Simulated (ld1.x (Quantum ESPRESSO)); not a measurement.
**Logarithmic derivatives: platinum (Pt), RRKJ**

Pt (Z = 78), norm-conserving RRKJ (Kleinman–Bylander form), made with ld1.x (Quantum ESPRESSO) 7.5 (PW91, scalar-relativistic). Core [Kr] 4d10 4f14, reference 5s2 5p6 5d9 6s0.75 6p0.25. Waves: 5s (bound): rc 1.40 bohr; 5p (bound): rc 2.44 bohr; 5d (bound): rc 2.30 bohr. Local part: all-electron potential smoothed inside 2.25 bohr (lloc = -1). Core correction: a·sin(br)/r model core inside 1.20 bohr. rho0 = 0.02.

Occupied shells without a wave of their own: 6p, 6s. They enter only through the test configuration that unscreens the potential, and ld1.x also counts them in the model core charge.

The phase is arctan(r·u′/u) with u = r·R(r), unwrapped; energies in Ry, scanned from -10 to 5 Ry. A pole is an energy at which the radial function vanishes at the test radius. The pseudo phase is shifted by a multiple of π to meet the all-electron one at the reference energy, and phase errors are pseudo minus all-electron; the curves can meet again beyond the range given. Levels narrower than the energy grid can be missing from the lists of poles. n/a: not evaluated, since a narrow level or a reset projector energy made the automatic matching unsafe.

Q: For each channel, where are the poles, and over which energies does the pseudopotential scatter like the atom?

A:

| channel | radius (bohr) | reference energy (Ry) | poles, all-electron | poles, pseudo | unbroken range about the reference energy with phases within 0.05 rad | phase error 1 Ry above the reference energy (rad) |
| --- | --- | --- | --- | --- | --- | --- |
| s | 2.65 | -7.53 | 1.51 | 1.41 | n/a | n/a |
| p | 2.65 | -4.17 | -4.13, 3.18 | -4.13, 3.69 | below -0.4 | +0.001 |
| d | 2.65 | -0.50 | -0.14 | -0.13 | below 1.7 | +0.006 |

ld1.x takes every shell without a wave as core, so the model core holds the 6p, 6s electrons as well and exchange and correlation see them twice. This cancels in the reference configuration, but the file is broken for other ones, and its errors say nothing about a proper core correction.

Phases in the p channel:

| E (Ry) | all-electron | pseudo |
| --- | --- | --- |
| -10.00 | 1.447 | 1.447 |
| -9.76 | 1.446 | 1.446 |
| -9.52 | 1.444 | 1.444 |
| -9.28 | 1.442 | 1.442 |
| -9.04 | 1.440 | 1.440 |
| -8.80 | 1.438 | 1.438 |
| -8.56 | 1.436 | 1.436 |
| -8.32 | 1.434 | 1.434 |
| -8.08 | 1.432 | 1.432 |
| -7.84 | 1.429 | 1.429 |
| -7.60 | 1.427 | 1.427 |
| -7.36 | 1.424 | 1.424 |
| -7.12 | 1.421 | 1.421 |
| -6.88 | 1.418 | 1.418 |
| -6.64 | 1.415 | 1.415 |
| -6.40 | 1.411 | 1.411 |
| -6.16 | 1.407 | 1.408 |
| -5.92 | 1.403 | 1.403 |
| -5.68 | 1.398 | 1.399 |
| -5.44 | 1.393 | 1.393 |
| -5.20 | 1.386 | 1.387 |
| -4.96 | 1.378 | 1.378 |
| -4.72 | 1.365 | 1.366 |
| -4.48 | 1.340 | 1.341 |
| -4.24 | 1.100 | 1.102 |
| -4.00 | -1.706 | -1.705 |
| -3.76 | -1.748 | -1.747 |
| -3.52 | -1.765 | -1.764 |
| -3.28 | -1.779 | -1.778 |
| -3.04 | -1.791 | -1.790 |
| -2.80 | -1.804 | -1.802 |
| -2.56 | -1.817 | -1.815 |
| -2.32 | -1.833 | -1.830 |
| -2.08 | -1.850 | -1.846 |
| -1.84 | -1.871 | -1.866 |
| -1.60 | -1.896 | -1.889 |
| -1.36 | -1.926 | -1.916 |
| -1.12 | -1.965 | -1.951 |
| -0.88 | -2.016 | -1.995 |
| -0.64 | -2.086 | -2.055 |
| -0.40 | -2.188 | -2.137 |
| -0.16 | -2.346 | -2.258 |
| 0.08 | -2.607 | -2.447 |
| 0.32 | -3.026 | -2.751 |
| 0.56 | -3.542 | -3.195 |
| 0.80 | -3.947 | -3.663 |
| 1.04 | -4.197 | -4.003 |
| 1.28 | -4.350 | -4.216 |
| 1.52 | -4.449 | -4.351 |
| 1.76 | -4.519 | -4.442 |
| 2.00 | -4.570 | -4.507 |
| 2.24 | -4.610 | -4.556 |
| 2.48 | -4.643 | -4.594 |
| 2.72 | -4.670 | -4.625 |
| 2.96 | -4.693 | -4.652 |
| 3.20 | -4.714 | -4.674 |
| 3.44 | -4.733 | -4.694 |
| 3.68 | -4.751 | -4.712 |
| 3.92 | -4.768 | -4.729 |
| 4.16 | -4.785 | -4.744 |
| 4.40 | -4.803 | -4.760 |
| 4.64 | -4.821 | -4.775 |
| 4.88 | -4.840 | -4.790 |

The run behind this took 3.6 s on one thread (processor not recorded).
